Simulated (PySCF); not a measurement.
## Circular dichroism: `B[Si@H]1C[C@@H]1CF`, C$_{3}$H$_{8}$BFSi

Geometry:
```csv
atom,x (Å),y (Å),z (Å)
B1,2.497,0.503,1.002
Si2,1.112,-0.394,0.057
C3,-0.551,-0.771,0.939
C4,-0.653,0.391,0.001
C5,-1.490,0.234,-1.229
F6,-2.833,0.409,-0.935
H7,3.621,0.335,0.720
H8,2.267,1.230,1.891
H9,1.199,-1.297,-1.099
H10,-0.646,-0.555,1.993
H11,-1.088,-1.663,0.654
H12,-0.781,1.360,0.466
H13,-1.253,0.986,-1.989
H14,-1.401,-0.769,-1.654
```

Theory: PySCF, TDDFT B3LYP/def2-SVPD circular dichroism and optical rotation, one conformer, gas phase. Geometry: GFN2-xTB.

The molecule is flexible and this is one conformer; a measurement averages over conformers.

(1) What are the CIP labels of the stereocentres?

(2) List the lowest 8 singlet excitations with oscillator and rotatory strengths.

Answers

(1) Si2 S, C4 S.

(2) Rotatory strengths R in 10⁻⁴⁰ esu² cm², velocity form and length form (origin at the centre of mass); f in length form.
```
state  E (eV)  λ (nm)       f  R (velocity)  R (length)                                main
    1    3.95     314   0.247         +15.6       +15.9                      HOMO→LUMO 0.97
    2    4.46     278   0.004          +0.9        +0.9  HOMO−1→LUMO 0.89, HOMO−2→LUMO 0.09
    3    5.00     248   0.002          -4.7        -4.5  HOMO−2→LUMO 0.88, HOMO−1→LUMO 0.09
    4    5.72     217  0.0003         +10.4       +10.2  HOMO−5→LUMO 0.52, HOMO−4→LUMO 0.38
    5    5.87     211   0.005         -11.2       -10.9                    HOMO−3→LUMO 0.93
    6    6.14     202   0.001          -3.0        -3.1  HOMO−4→LUMO 0.57, HOMO−5→LUMO 0.40
    7    6.48     191   0.019          +0.6        +0.9  HOMO→LUMO+2 0.48, HOMO→LUMO+1 0.36
    8    6.60     188   0.027          +9.1        +8.2  HOMO→LUMO+1 0.60, HOMO→LUMO+2 0.30
```

Among the states computed, the strongest CD band (largest |R|) is state 1. The largest dissymmetry factor in size, g = 4R/(D+G), with D and G the electric and magnetic dipole strengths, is +0.3 for state 4 (velocity form, f = 0.0003), among bands with |R| over 0.5. The mirror image has the same energies and oscillator strengths and all R with the opposite sign.

Time and hardware: the PySCF run behind this (14 atoms in its input) needed 45 s (wall time) on one thread of Arm Neoverse V1, with a peak memory of 0.82 GiB. The host was shared with other jobs.
